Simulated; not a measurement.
The numbers below are computed, except where a source is named.
These are the eigenvalues of the occupied orbitals of an atom or ion with whole-number occupations (eV). Code: a radial shooting solver on a logarithmic mesh with Libxc functionals. Model: Dirac Kohn-Sham, PBEsol, spin-unpolarised, spherical densities, point nucleus.

| orbital | eigenvalue |
|---|---|
| 1s1/2 | -118900.4 |
| 2s1/2 | -22296.59 |
| 2p1/2 | -21502.34 |
| 2p3/2 | -17462.27 |
| 3s1/2 | -5648.055 |
| 3p1/2 | -5288.174 |
| 3p3/2 | -4354.631 |
| 3d3/2 | -3789.222 |
| 3d5/2 | -3601.034 |
| 4s1/2 | -1448.367 |
| 4p1/2 | -1285.994 |
| 4p3/2 | -1041.171 |
| 4d3/2 | -783.9364 |
| 4d5/2 | -739.0894 |
| 4f5/2 | -400.7593 |
| 4f7/2 | -388.9618 |
| 5s1/2 | -323.7268 |
| 5p1/2 | -260.2197 |
| 5p3/2 | -201.3911 |
| 5d3/2 | -108.7248 |
| 5d5/2 | -99.9862 |
| 6s1/2 | -49.3774 |
| 6p1/2 | -30.9609 |
| 6p3/2 | -21.3934 |
| 5f5/2 | -4.3078 |
| 7s1/2 | -4.2702 |
| 6d3/2 | -2.4903 |

Which element is it, and in what charge state? The configuration may be excited. Open shells, if any, fill j = l - 1/2 first.

Answer. Z = 93, neptunium, charge 0: Np in [Rn] 5f4 6d1 7s2. The list shows which subshells hold electrons but not how many an open one holds; the 1s level, -4369.5 hartree, gives Z - s = 93.5 by -(Z - s)^2/2, which with screening and relativity narrows Z to a few neighbours, and the depths of the outer levels then fix element, charge and occupations together.

Cost: the run behind this took 0.26 s (wall time) on one thread (processor not recorded).
